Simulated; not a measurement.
The numbers below are computed, except where a source is named.
Lr3+, configuration [Rn] 5f14. Level of theory: scalar-relativistic Kohn-Sham, PW91, spin-polarised, spherical densities, point nucleus (a radial shooting solver on a logarithmic mesh with Libxc functionals).

Normalised radial functions P(r) = r R(r), r in bohr:

| r | 5d | 5f |
|---|---|---|
| 0.002096 | 0.0004 | 0.0000 |
| 0.003255 | 0.0011 | 0.0000 |
| 0.005014 | 0.0034 | 0.0000 |
| 0.007785 | 0.0103 | 0.0001 |
| 0.01209 | 0.0302 | 0.0006 |
| 0.01862 | 0.0816 | 0.0026 |
| 0.02891 | 0.2005 | 0.0112 |
| 0.04453 | 0.4012 | 0.0419 |
| 0.06915 | 0.5775 | 0.1356 |
| 0.1074 | 0.3573 | 0.3384 |
| 0.1654 | -0.4178 | 0.5644 |
| 0.2568 | -0.7629 | 0.4569 |
| 0.3955 | 0.3611 | -0.2445 |
| 0.6142 | 1.3970 | -0.9935 |
| 0.9536 | 0.8833 | -1.0065 |
| 1.469 | 0.2014 | -0.5701 |
| 2.281 | 0.0139 | -0.1978 |
| 3.541 | 0.0002 | -0.0374 |

5d: eigenvalue -183.96 eV, 2 radial nodes at r = 0.134, 0.357 bohr, <r> = 0.702 bohr, 90 % of the charge inside 1.02 bohr. 5f: eigenvalue -37.632 eV, 1 radial node at r = 0.350 bohr, <r> = 0.982 bohr, 90 % of the charge inside 1.56 bohr.

Cost: the calculation behind this took 0.43 s of wall time on one thread (processor not recorded).
